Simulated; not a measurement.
Task: Coulomb parameter of the 3d shell of neutral vanadium in the model configuration [Ar] 3d4 4s1, as a second difference U = [E(n + 0.25) + E(n - 0.25) - 2 E(n)] / (0.25)^2 with all orbitals relaxed. "Bare": the charge of the atom changes with n. "Screened": the 4s shell takes up the change at fixed total charge, which measures U(3d,3d) + U(4s,4s) - 2 U(3d,4s). Method: scalar-relativistic Kohn-Sham, LDA (Slater exchange, Perdew-Wang correlation), spin-unpolarised, spherical densities, point nucleus; computed with a radial shooting solver on a logarithmic mesh with Libxc functionals. Estimate both.

Result: U(bare) = 7.875 eV, U(screened by 4s) = 1.394 eV, against the Slater integral F0(3d,3d) = 15.671 eV with frozen orbitals. The step up makes a negative ion, whose loosely bound charge lowers the bare value.

Time and hardware: 5 timed runs behind this took 0.08 to 0.17 s of wall time each (median 0.08 s), on one thread (processor not recorded).
